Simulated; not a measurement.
All-electron atom: Os in [Xe] 4f14 5d6 6s2. All-electron calculation, scalar-relativistic Kohn-Sham, LDA (Slater exchange, Perdew-Wang correlation), spin-polarised, spherical densities, finite nucleus; open shells are filled with parallel spins first (spin-orbit coupling, left out, can overturn this in heavy ions); Fermi nuclear charge, rms radius 5.4126 fm. Program: a radial shooting solver on a logarithmic mesh with Libxc functionals.

Local quantities along the radius. ELF = 1/(1 + alpha^2) is the electron localisation function; alpha = (tau - tau_W)/tau_unif compares the Pauli kinetic energy density with that of the uniform gas (summed over spins); -r V(r) is the screened charge that the Kohn-Sham potential of spin up presents (atomic units). tau is taken from the large components.

| r (bohr) | ELF | alpha | -r V(r) |
|---|---|---|---|
| 0.0008972 | 0.999 | 0.02273 | 75.58 |
| 0.001045 | 0.999 | 0.02337 | 75.50 |
| 0.001226 | 0.999 | 0.02427 | 75.42 |
| 0.001427 | 0.999 | 0.02539 | 75.32 |
| 0.001661 | 0.999 | 0.02682 | 75.21 |
| 0.001934 | 0.999 | 0.02865 | 75.07 |
| 0.002251 | 0.999 | 0.03098 | 74.92 |
| 0.002621 | 0.999 | 0.03399 | 74.74 |
| 0.003051 | 0.999 | 0.03790 | 74.53 |
| 0.003552 | 0.998 | 0.04303 | 74.29 |
| 0.004168 | 0.997 | 0.05028 | 74.00 |
| 0.004853 | 0.996 | 0.05971 | 73.67 |
| 0.005649 | 0.995 | 0.07278 | 73.30 |
| 0.006577 | 0.992 | 0.09136 | 72.88 |
| 0.007656 | 0.986 | 0.1185 | 72.39 |
| 0.008913 | 0.975 | 0.1591 | 71.83 |
| 0.01038 | 0.953 | 0.2215 | 71.20 |
| 0.01208 | 0.908 | 0.3190 | 70.49 |
| 0.01418 | 0.812 | 0.4808 | 69.64 |
| 0.0165 | 0.664 | 0.7118 | 68.72 |
| 0.01921 | 0.494 | 1.013 | 67.69 |
| 0.02237 | 0.371 | 1.302 | 66.54 |
| 0.02604 | 0.332 | 1.419 | 65.26 |
| 0.03031 | 0.379 | 1.280 | 63.84 |
| 0.03529 | 0.498 | 1.004 | 62.26 |
| 0.04108 | 0.634 | 0.7606 | 60.53 |
| 0.04821 | 0.725 | 0.6164 | 58.52 |
| 0.05612 | 0.739 | 0.5949 | 56.43 |
| 0.06534 | 0.671 | 0.6999 | 54.17 |
| 0.07606 | 0.522 | 0.9577 | 51.75 |
| 0.08855 | 0.377 | 1.284 | 49.15 |
| 0.1031 | 0.355 | 1.349 | 46.40 |
| 0.12 | 0.472 | 1.057 | 43.50 |
| 0.1397 | 0.636 | 0.7561 | 40.48 |
| 0.1639 | 0.720 | 0.6237 | 37.20 |
| 0.1909 | 0.669 | 0.7035 | 34.03 |
| 0.2222 | 0.464 | 1.076 | 30.82 |
| 0.2587 | 0.282 | 1.596 | 27.59 |
| 0.3011 | 0.333 | 1.417 | 24.38 |
| 0.3506 | 0.554 | 0.8965 | 21.22 |
| 0.4081 | 0.697 | 0.6598 | 18.17 |
| 0.4751 | 0.703 | 0.6494 | 15.36 |
| 0.5575 | 0.595 | 0.8244 | 12.73 |
| 0.6491 | 0.429 | 1.153 | 10.58 |
| 0.7556 | 0.337 | 1.404 | 8.727 |
| 0.8797 | 0.393 | 1.242 | 7.144 |
| 1.024 | 0.533 | 0.9366 | 5.793 |
| 1.192 | 0.607 | 0.8041 | 4.648 |
| 1.388 | 0.574 | 0.8620 | 3.697 |
| 1.616 | 0.476 | 1.049 | 2.923 |
| 1.896 | 0.387 | 1.259 | 2.277 |
| 2.207 | 0.362 | 1.329 | 1.800 |
| 2.57 | 0.384 | 1.266 | 1.432 |
| 2.992 | 0.416 | 1.184 | 1.148 |
| 3.483 | 0.424 | 1.166 | 0.9265 |
| 4.054 | 0.390 | 1.252 | 0.7490 |
| 4.72 | 0.309 | 1.494 | 0.5998 |
| 5.495 | 0.199 | 2.008 | 0.4687 |
| 6.448 | 0.090 | 3.176 | 0.3453 |
| 7.507 | 0.029 | 5.757 | 0.2427 |
| 8.739 | 0.006 | 12.45 | 0.1579 |
| 10.17 | 0.001 | 32.97 | 0.09341 |

On this mesh the ELF has minima near r = 0.026, 0.10, 0.26, 0.76, 2.2 bohr, which separate the shells, and maxima near 0.056 (0.74), 0.16 (0.72), 0.48 (0.70), 1.2 (0.61), 3.5 (0.42).

Self-consistent cycle (total energy in hartree, residual of the potential): 1: -17234.71228, 8e+00; 2: -17240.28935, 3e+00; 3: -17241.02458, 7e-01; 4: -17240.95516, 4e-01; 5: -17240.97521, 4e-02; 6: -17240.97799, 2e-02; 7: -17240.97825, 1e-02; 8: -17240.97828, 5e-04; 9: -17240.97828, 3e-04; 10: -17240.97828, 7e-06; 11: -17240.97828, 4e-06; 12: -17240.97828, 1e-06; 13: -17240.97828, 3e-08; 14: -17240.97828, 1e-08.

Cost: the run behind this took 0.28 s of wall time on one thread of Arm Neoverse V2. The host was shared, so the time is rough.
